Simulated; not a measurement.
Reactions of C2H8OSi (`CO[SiH2]C`).

Calculated with an electronic-structure code (gas phase, PBE0-D4/def2-TZVP geometries, no zero-point term in ΔE). CBS: MP2 limit from def2 TZ/QZ plus the TZ coupled-cluster correction, frozen cores. This one scheme is used for every species. Functionals use def2-TZVPP. Each species was taken in one conformer, which may not be the lowest.

```csv
reaction,PBE0-D4 (eV)
`CO[SiH2]C` + `CC(=N)C=O` → `CC(=N)C(C)=O` + `C[SiH2]O`,-0.98
`CO[SiH2]C` + `CCO[Si](O)(O)O` → `CO[SiH](C)O[Si](O)(O)O` + ethane,-2.21
`CO[SiH2]C` + `CC(=O)O[SiH2]F` → `CO[SiH2]OC(C)=O` + `C[SiH2]F`,-0.06
`CO[SiH2]C` + `NB(O)O[SiH3]` → `COB(N)O[SiH3]` + `C[SiH2]O`,-0.02
`CO[SiH2]C` + `[CH3][Al]([Cl])[BH]O` → `C[SiH2][Al]([CH3])[Cl]` + `COBO`,-1.01
`CO[SiH2]C` + `CSC(C)C` → `CCSC(C)C` + `CO[SiH3]`,0.50
`CO[SiH2]C` + `OBB(F)[SiH3]` → `CO[SiH](C)F` + `OBB[SiH3]`,-0.44
`CO[SiH2]C` + `O=C=N[SiH2]Cl` → `CO[SiH3]` + `C[SiH](Cl)N=C=O`,-0.10
`CO[SiH2]C` + H₂ → `CO[SiH3]` + CH₄,-0.21
`CO[SiH2]C` + `F[Si](F)(F)[SiH3]` → `C[SiH2][Si](F)(F)F` + `CO[SiH3]`,0.05
```

Q: Give the CCSD(T)/CBS values in the same order. (Estimate.)

A: the program gave: -0.98, -2.29, -0.06, -0.02, -0.89, 0.47, -0.51, -0.10, -0.21, 0.06 eV.

Largest T1 diagnostic: 0.015, for `OBB(F)[SiH3]`.

Wall times of runs on species here: PBE0-D4/def2-TZVP vibrational analysis (19 runs), 0.15 s to 4.9 min each. They ran on 2 to 4 threads of various AMD EPYC, Arm Neoverse and Intel Xeon processors (where recorded). Some shared hosts; development build.
